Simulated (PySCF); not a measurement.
One of the candidates below gave these computed data.

All candidates are C6H12BNO.

- Dipole: 7.01 D [wB97X-D/def2-SVPD]
- XPS: B1s 195.6, C1s 289.8, C1s 290.3, C1s 290.4, C1s 290.8, C1s 293.3 (×2), N1s 404.0, O1s 540.8 eV [ΔSCF SCAN, pcX-2 on the ionised atom, pcseg-1 elsewhere, spin-free X2C]
- 13C NMR: chemical shifts (computed TMS as zero) by class: 130.4 (1 C), 65.6 (2 C), 8.8 (1 C), 3.1 (1 C), 0.0 (1 C) ppm [GIAO PBE/pcSseg-1]
- Triplet: lowest triplet excitation (Tamm–Dancoff): 6.12 eV [TDA wB97X-D/def2-SVPD]
- Rotational structure: rotational constants A, B, C: 1.739, 1.414, 0.899 GHz [PBE0-D3(BJ)/def2-SVP]
- UV, strongest line: among the 10 lowest singlet transitions: S6 at 8.11 eV (153 nm, f = 0.037) [TDDFT wB97X-D/def2-SVPD]
- NMR, other nuclei: isotropic shieldings of nuclei other than C and H, by class: 93 (1 B), -75 (1 N), 299 (1 O) ppm [GIAO PBE/pcSseg-1]
- 1H NMR: chemical shifts (computed TMS as zero) by class: 3.74 (6 H), 2.37 (1 H), 0.56 (1 H), 0.49 (1 H), 0.13 (1 H), 0.10 (1 H), -0.28 (1 H) ppm [GIAO PBE/pcSseg-1]
- UV, first state: lowest singlet excitation: 6.87 eV (180 nm, f = 0.002) [TDDFT wB97X-D/def2-SVPD]
- Valence photoelectron: vertical ionisation energy: 9.96 eV [ΔSCF wB97X-D/def2-SVPD]

Gas-phase values; electronic properties from PySCF, density fitting. Levels stand in brackets. The structure is a single PBE0-D3(BJ)/def2-SVP conformer in the gas phase; no vibrational or solvent corrections. Each NMR value is the plain mean over a class of atoms that symmetry, rotation or inversion makes alike.

**Question.** Which candidate is it?
A. `CC#CC[C@@H](C)OBN`
B. `C[O+](C)[B@H-](C#N)C1CC1`
C. `C/C=C/N(C=O)B(C)C`
D. `C[NH2+][B@H-](C)c1ccco1`

**Answer.** B. It is `C[O+](C)[B@H-](C#N)C1CC1`. Numbering: `[CH3:1][O+:2]([CH3:3])[B@H-:4]([C:5]#[N:6])[CH:7]1[CH2:8][CH2:9]1`. 6 carbons fall into 5 classes; from least to most shielded: cyano carbon [C5] (130.4 ppm), O-methyl carbon [C1/C3] (65.6 ppm, 2 C, up to 4.8 ppm apart in this geometry), three-membered-ring carbon [C9] (8.8 ppm), three-membered-ring carbon [C8] (3.1 ppm), ring sp3 carbon bound to boron [C7] (0.0 ppm). Hydrogen classes from least to most shielded: 6 H on 2 O-methyl carbons, C1/C3 (3.74 ppm, a mean of values up to 1.9 ppm apart in this geometry), 1 H on a four-coordinate boron, B4 (2.37 ppm), 1 H on a three-membered-ring carbon, C8 (0.56 ppm), 1 H on a three-membered-ring carbon, C9 (0.49 ppm), 1 H on a three-membered-ring carbon, C8 (0.13 ppm), 1 H on a three-membered-ring carbon, C9 (0.10 ppm), 1 H on an sp3 carbon bound to boron, C7 (-0.28 ppm). The other shieldings belong to: 93 ppm, four-coordinate boron [B4]; -75 ppm, cyano nitrogen [N6]; 299 ppm, oxygen bonded to B and 2 C [O2]. The core levels belong to: B1s 195.6 eV, four-coordinate boron [B4]; C1s 289.8 eV, sp3 carbon bound to boron [C7]; C1s 290.3 eV, three-membered-ring carbon [C8]; C1s 290.4 eV, three-membered-ring carbon [C9]; C1s 290.8 eV, cyano carbon [C5]; C1s 293.3 eV, O-methyl carbon [C1/C3]; N1s 404.0 eV, cyano nitrogen [N6]; O1s 540.8 eV, oxygen bonded to B and 2 C [O2]. One atom of each topological class was ionised and stands for its class. The hole state at 290.8 eV has ⟨S²⟩ = 0.82 against 0.75, so that value is less sure. The first electron is taken from the HOMO, whose largest Löwdin shares are 0.20 on the sp3 carbon bound to boron, 0.18 on a three-membered-ring carbon, 0.16 on a three-membered-ring carbon and 0.12 on the four-coordinate boron. The optimised geometry has point group C1 and is an asymmetric top.

The others, at the same levels:
- `C/C=C/N(C=O)B(C)C` fails: its computed 13C shifts are 164.8 (1 C), 138.2 (1 C), 125.4 (1 C), 19.2 (1 C), 11.5 (2 C) ppm, 1H shifts are 8.45 (1 H), 6.25 (1 H), 5.32 (1 H), 1.86 (3 H), 0.91 (6 H) ppm and lowest singlet excitation is 5.03 eV (247 nm, f = 0.002) (against 6.87 eV).
- `C[NH2+][B@H-](C)c1ccco1` fails: it has 6 carbon classes against 5; its computed 13C shifts are 170.6 (1 C), 142.3 (1 C), 118.7 (1 C), 113.1 (1 C), 32.4 (1 C), 6.7 (1 C) ppm, core binding energies are B1s 193.9, C1s 289.0, C1s 289.4, C1s 289.8, C1s 290.1, C1s 290.8, C1s 292.4, N1s 407.3, O1s 539.0 eV and 1H shifts are 7.30 (1 H), 6.45 (1 H), 6.27 (1 H), 3.30 (1 H), 2.79 (1 H), 2.30 (3 H), 2.27 (1 H), 0.02 (3 H) ppm.
- `CC#CC[C@@H](C)OBN` fails: it has 6 carbon classes against 5; its computed 13C shifts are 84.0 (1 C), 81.8 (1 C), 72.1 (1 C), 32.5 (1 C), 25.5 (1 C), 5.1 (1 C) ppm, core binding energies are B1s 196.0, C1s 289.9, C1s 290.0, C1s 290.6, C1s 291.2, C1s 291.5, C1s 292.1, N1s 404.7, O1s 537.8 eV and 1H shifts are 4.32 (1 H), 4.06 (1 H), 2.93 (2 H), 2.26 (1 H), 2.19 (1 H), 1.82 (3 H), 1.13 (3 H) ppm.

Each candidate is one conformer, not necessarily the lowest. The conformers computed, where there is a choice (atom-mapped SMILES and torsion angles):
- `[CH3:1][O+:2]([CH3:3])[B@H-:4]([C:5]#[N:6])[CH:7]1[CH2:8][CH2:9]1`: C1–O2–B4–C5 55°, O2–B4–C7–C8 -154°
- `[CH3:1]/[CH:2]=[CH:3]/[N:4]([CH:5]=[O:6])[B:7]([CH3:8])[CH3:9]`: C2–C3–N4–C5 44°, C3–N4–C5–O6 -170°, C3–N4–B7–C8 -175°
- `[CH3:1][NH2+:2][B@H-:3]([CH3:4])[c:5]1[cH:6][cH:7][cH:8][o:9]1`: C1–N2–B3–C4 -170°, N2–B3–C5–C6 -130°
- `[CH3:1][C:2]#[C:3][CH2:4][C@@H:5]([CH3:6])[O:7][BH:8][NH2:9]`: C3–C4–C5–C6 175°, C4–C5–O7–B8 100°, C5–O7–B8–N9 -7°, H–N9–B8–O7 -13°, H–N9–B8–O7 180°

Time and hardware: 10 timed runs behind this (inputs of 21 atoms) took 51 s to 9.2 min of wall time each (median 2.7 min), on one thread of various Arm Neoverse processors. Among them: PBE/pcSseg-1 NMR shielding (4 runs), 51 to 95 s each; PBE0-D3(BJ)/def2-SVP geometry optimisation, 1.9 min; TDDFT wB97X-D/def2-SVPD (2 runs), 6.9 to 9.2 min each. The times give a sense of scale, and aren't a controlled comparison. The hosts were shared with other jobs, which can slow a run.
